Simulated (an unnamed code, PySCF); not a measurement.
System: C2H8NSi (charge -1, singlet). It need not be the lowest isomer of its formula. Whether it binds its extra electron was not tested at this geometry. 
Coordinates optimised at B3LYP-D3(BJ)/def2-TZVP (unnamed code):
SMILES: CN(C)[SiH2-]
```xyz
12

Si    -0.5091    -0.9657    -0.9225
N     -0.1291     0.3681     0.3349
C      0.6015     1.4806    -0.2097
H      0.0725     1.8870    -1.0764
H      0.7041     2.2894     0.5330
H      1.6314     1.2247    -0.5479
C      0.5114    -0.1274     1.5232
H      0.6133     0.6683     2.2800
H     -0.0855    -0.9322     1.9618
H      1.5327    -0.5370     1.3506
H     -1.5136    -0.1171    -1.7363
H     -1.6000    -1.6595    -0.0741
```
Charge -1, spin multiplicity 1.

Total electronic energies in hartree. Valence correlation only, unless marked. No spin-orbit coupling. Non-relativistic. Basis-set limits of correlation are two-point, X^-3; Hartree-Fock from the larger set. [CCSD(T)-MP2]/basis is that difference in the basis named.

```tsv
level	program	energy (Eh)
HF/6-31G*	unnamed code	-423.69931
HF/cc-pV(D+d)Z	unnamed code	-423.73105
HF/cc-pVTZ	unnamed code	-423.78462
HF-D3(BJ)/def2-TZVPD	PySCF + dftd3	-423.86021
HF-D4/def2-TZVPD	PySCF + dftd4	-423.82942
RI-HF/aug-cc-pV(T+d)Z	unnamed code	-423.79451
BLYP/def2-TZVPD	unnamed code	-425.24123
PBE0/6-31G*	unnamed code	-424.93677
PBE0-D4/def2-TZVPD	unnamed code + dftd4	-425.03577
PBE0/def2-TZVPD	unnamed code	-425.02653
TPSSh/def2-TZVPD	PySCF	-425.34726
r2SCANh/def2-TZVPD	unnamed code	-425.19525
M06-2X/def2-TZVPD	PySCF	-425.22635
CAM-B3LYP-D4/def2-TZVPD	unnamed code + dftd4	-425.25820
LC-wPBE-D3(BJ)/def2-TZVPD	unnamed code + dftd3	-425.14839
B2PLYP-D4/def2-TZVPD	unnamed code + dftd4	-425.07072
RI-MP2/aug-cc-pV(Q+d)Z	unnamed code	-424.57345
CCSD/aug-cc-pV(D+d)Z	unnamed code	-424.41964
CCSD/cc-pVTZ	unnamed code	-424.54748
CCSD(T)/STO-3G	unnamed code	-418.85549
CCSD(T)/cc-pV(D+d)Z	unnamed code	-424.38775
CCSD(T)/cc-pVTZ	unnamed code	-424.57848
RI-MP2/CBS(aug-cc-pV(T+d)Z,aug-cc-pV(Q+d)Z)+[CCSD(T)-MP2]/aug-cc-pV(T+d)Z	unnamed code	-424.6815
```

Totals of different functionals don't rank their quality; only differences between species are comparable.
